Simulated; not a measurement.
**A barrier at the coupled-cluster level**

Start structure (CH$_{5}$BS$_{2}$, closed shell), relaxed at PBE0-D4/def2-TZVP:

| atom | x (Å) | y (Å) | z (Å) |
| --- | --- | --- | --- |
| B1 | -0.2190 | -0.0229 | -0.3548 |
| S2 | 0.5485 | 1.2191 | -1.4102 |
| S3 | -1.6013 | -0.9732 | -1.0027 |
| H4 | -1.6808 | -0.4279 | -2.2288 |
| C5 | 0.2650 | -0.3135 | 1.1060 |
| H6 | 1.4788 | 1.6373 | -0.5356 |
| H7 | 1.3163 | -0.6183 | 1.1047 |
| H8 | -0.3111 | -1.0944 | 1.6060 |
| H9 | 0.2038 | 0.5938 | 1.7153 |

The step: CH₅BS₂ ([CH3][B]([SH])[SH]) → CH₃BS ([CH3][B][S]) + H₂S; bonds formed: S2–H4; bonds broken: B1–S2, S3–H4. Basis: def2-TZVPP and def2-QZVPP; cores frozen in the correlated methods. Extrapolation: Hartree–Fock as exp(−7.88 √X), correlation as X^−2.97. Energies below are by CCSD(T) at an estimated basis limit (MP2 extrapolated from triple and quadruple zeta, plus CCSD(T) − MP2 in triple zeta).

Problem. What are the electronic barrier and the energy of the step, from the start structure to the end structure? (An estimate is asked for; the value comes from the calculation.)

Solution. The calculation gives: Barrier 44.08 kcal/mol; step energy 23.81 kcal/mol (uphill); reverse barrier, their difference, 20.27 kcal/mol. Barrier and step energy count from the start structure, the reverse barrier from the end structure.

The saddle point: One imaginary mode of 835i cm⁻¹.
| pair | start (Å) | saddle (Å) | end (Å) |
| --- | --- | --- | --- |
| S2–H4 | 2.89 | 1.48 | 1.34 |
| B1–S2 | 1.80 | 2.06 | 3.77 |
| S3–H4 | 1.34 | 1.92 | 2.94 |

Zero-point energy (harmonic, PBE0-D4): ZPE is 38.12 kcal/mol at the start and 35.55 kcal/mol at the saddle, so the barrier goes from 44.08 to 41.50 kcal/mol.

T1 diagnostic: at most 0.017.

Labels in which every atom is bracketed show which atoms are joined, not bond orders.

For scale, one of the runs: CCSD(T)/def2-TZVPP, 216 basis functions, launched by `dft run in.yaml --threads 4 --pin off --events-out ev --progress --plain --max-ram 9574MiB`. The run took 38 s on 4 CPU threads of an Arm Neoverse V2 (shared host), with 3 GiB of host memory at its peak.
